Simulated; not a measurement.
The numbers below are computed, except where a source is named.
The nobelium ion No76+, 26 electrons, occupied as [Ar] 3d8.

Level of theory: Dirac Kohn-Sham, LB94 model potential, spin-unpolarised, spherical densities, finite nucleus; open shells fill j = l - 1/2 first; Fermi nuclear charge, rms radius 5.9 fm (estimated from 0.836 A^(1/3) + 0.57 fm) (a radial shooting solver on a logarithmic mesh with Libxc functionals).

Energy parts (Ry):
| part | energy |
|---|---|
| kinetic | 83106.3902 |
| electron-nucleus | -151289.8115 |
| Hartree | 7632.9803 |
(The LB94 potential has no energy functional, so no total or exchange-correlation energy is given.)

Orbitals (lengths in bohr, moments of r in powers of bohr; r(max) is where P^2 peaks):
| orbital | occ. | eigenvalue (Ry) | r(max) | <r^4> |
|---|---|---|---|---|
| 1s1/2 | 2 | -11449.61 | 0.006629 | 1.101e-07 |
| 2s1/2 | 2 | -2565.842 | 0.04102 | 0.00001385 |
| 2p1/2 | 2 | -2505.116 | 0.02817 | 7.561e-06 |
| 2p3/2 | 4 | -2021.335 | 0.03849 | 0.00001737 |
| 3s1/2 | 2 | -950.3621 | 0.1152 | 0.0004480 |
| 3p1/2 | 2 | -923.3210 | 0.1055 | 0.0003649 |
| 3p3/2 | 4 | -801.9746 | 0.1248 | 0.0006397 |
| 3d3/2 | 4 | -761.6978 | 0.09440 | 0.0003778 |
| 3d5/2 | 4 | -737.9801 | 0.09935 | 0.0004397 |

The highest occupied level is 3d5/2 at -10040.7 eV. Summed over all electrons, <r^2> = 0.2922 bohr^2, which gives a Langevin (diamagnetic) susceptibility term of -0.231 x 10^-6 cm^3/mol. For comparison, the ionisation energy in NIST's Atomic Spectra Database is 10060 eV (theoretical). In exact Kohn-Sham theory the highest level is minus the ionisation energy, but local and semilocal functionals leave it too shallow, through self-interaction and a potential that decays too fast; potentials with the right tail come closer. The electron density at the nucleus is 1.434e+07 e/bohr^3.

Beside tabulated values, note that spin-unpolarised runs miss the spin-polarisation part of the exchange energy of open shells.

Cost: the run behind this needed 0.08 s of wall time on one thread (processor not recorded).
